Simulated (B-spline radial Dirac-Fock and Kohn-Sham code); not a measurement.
**Subshell photoionisation cross sections of Ra²⁺ against photon energy**

System: Ra²⁺ in the configuration [Xe] 4f14 5d10 6s2 6p6.

Input of the calculation (task.json; shells as n, l, electrons):

```json
{"items": [{
  "Z": 88,
  "q": 2,
  "cfg": [[1, 0, 2], [2, 0, 2], [2, 1, 6], [3, 0, 2], [3, 1, 6], [3, 2, 10], [4, 0, 2], [4, 1, 6], [4, 2, 10], [4, 3, 14], [5, 0, 2], [5, 1, 6], [5, 2, 10], [6, 0, 2], [6, 1, 6]],
  "A": 226,
  "rrms": 5.7211,
  "do": ["binding", "quiet", "photo"],
  "hv": [27.7, 48.9, 78.5, 105.0, 112.0, 158.0, 202.0, 211.0, 236.0, 369.0, 775.0, 945.0, 1200.0, 1250.0, 3590.0, 4170.0, 8840.0, 18700.0, 22700.0, 25100.0, 27800.0, 29600.0, 131000.0, 146000.0]
}]}
```

Launch: `python xray_run.py task.json out`

The computed values come from a radial atomic solver: the independent-particle Dirac-Slater model, thresholds from Dirac-Fock. Values are in kb; a dash marks an energy below the computed threshold.

| hν (eV) | 2p1/2 | 3p3/2 | 4p3/2 | 4d5/2 | 6s |
| --- | --- | --- | --- | --- | --- |
| 78.5 | – | – | – | – | 69.2 |
| 105 | – | – | – | – | 53.3 |
| 112 | – | – | – | – | 50.3 |
| 158 | – | – | – | – | 36.1 |
| 202 | – | – | – | – | 28.4 |
| 211 | – | – | – | – | 27.1 |
| 236 | – | – | – | – | 23.9 |
| 369 | – | – | – | – | 13.8 |
| 775 | – | – | – | 379 | 5.03 |
| 945 | – | – | 169 | 354 | 3.76 |
| 1200 | – | – | 133 | 287 | 2.61 |
| 1250 | – | – | 127 | 273 | 2.45 |
| 3590 | – | – | 25.5 | 38.4 | 0.444 |
| 4170 | – | 71.8 | 19.4 | 26.7 | 0.343 |
| 8840 | – | 16.7 | 4.14 | 3.39 | 0.0893 |
| 18700 | 11.0 | 2.83 | 0.697 | 0.308 | 0.0208 |
| 22700 | 6.81 | 1.71 | 0.423 | 0.158 | 0.0140 |
| 25100 | 5.26 | 1.31 | 0.324 | 0.111 | 0.0114 |
| 27800 | 4.03 | 0.994 | 0.247 | 0.0772 | 0.00917 |
| 29600 | 3.42 | 0.837 | 0.208 | 0.0617 | 0.00803 |
| 131000 | 0.0510 | 0.0101 | 0.00261 | 0.000227 | 0.000266 |
| 146000 | 0.0373 | 0.00723 | 0.00187 | 0.000150 | 0.000204 |

At 146000 eV the multipoles beyond E1 give 40.6 % of 2p1/2, 43.2 % of 3p3/2, 42.9 % of 4p3/2, 65.7 % of 4d5/2, 21.5 % of 6s.

Run: 9.4 s of CPU time on 1 thread of Intel(R) Xeon(R) Platinum 8259CL CPU @ 2.50GHz (shared host), peak memory 0.48 GiB.
